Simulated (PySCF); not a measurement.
PySCF input for In(H)3(OMe2) (C2H9InO), SMILES COC.[InH3] (of its parts, which are bonded in the computed structure), neutral, multiplicity 1, IEF-PCM-PBE0/def2-SVP. Geometry: B3LYP-D3(BJ)/def2-SVP. The structure was generated by enumeration; whether it is a known compound was not checked. The def2 effective core potentials stand for the cores of In; spin–orbit coupling is left out.

```python
import numpy as np
from pyscf import gto, scf, dft
from pyscf.solvent import pcm

mol = gto.M(
    atom='''
    In    0.96594273    0.00941621    0.00000000
    H     1.19987047   -0.82298602    1.51584903
    H     1.19987048   -0.82298602   -1.51584902
    H     0.91858879    1.75867289   -0.00000000
    C    -2.12352389    0.05913781   -1.19015962
    O    -1.42138542   -0.26273617    0.00000000
    C    -2.12352390    0.05913781    1.19015962
    H    -2.31236579    1.14570958   -1.25857687
    H    -1.49921782   -0.25689253   -2.03583061
    H    -3.08649299   -0.47974689   -1.22379862
    H    -3.08649299   -0.47974689    1.22379862
    H    -2.31236580    1.14570958    1.25857686
    H    -1.49921782   -0.25689252    2.03583061
    ''',
    basis='def2-SVP',
    ecp={'In': 'def2-svp'},
    charge=0,
    spin=0,
    max_memory=1600,
    verbose=3,
)
mf = dft.RKS(mol, xc='pbe0').density_fit(auxbasis='def2-universal-jkfit')
mf.grids.level = 3
mf.conv_tol = 1e-9
mf.max_cycle = 100
mf.kernel()
res = {}
for name, eps in {'water': 78.355, 'dichloromethane': 8.93, 'diethylether': 4.24}.items():
    s = mf.PCM()
    s.with_solvent.method, s.with_solvent.eps, s.with_solvent.lebedev_order = 'IEF-PCM', eps, 29
    s.kernel(mf.make_rdm1())
    res[name] = (s.e_tot, eps, s.dip_moment(), s.mo_energy, s.converged)
    print(f'{name}: electrostatic solvation free energy {(s.e_tot - mf.e_tot) * 627.509474:.3f} kcal/mol')
```

Log of the run:

```
converged SCF energy = -346.624639429785

WARN: PCM is an experimental feature. It is still in testing.
Features and APIs may be changed in the future.

converged SCF energy = -346.633154659237
Dipole moment(X, Y, Z, Debye): -4.60176,  0.45523, -0.00000
water: electrostatic solvation free energy -5.343 kcal/mol

WARN: PCM is an experimental feature. It is still in testing.
Features and APIs may be changed in the future.

converged SCF energy = -346.631947531798
Dipole moment(X, Y, Z, Debye): -4.50912,  0.42792, -0.00000
dichloromethane: electrostatic solvation free energy -4.586 kcal/mol

WARN: PCM is an experimental feature. It is still in testing.
Features and APIs may be changed in the future.

converged SCF energy = -346.630599161696
Dipole moment(X, Y, Z, Debye): -4.40526,  0.40356, -0.00000
diethylether: electrostatic solvation free energy -3.740 kcal/mol
```

Self-consistency was reached.

Cost: about 90 core-seconds (a rough figure).
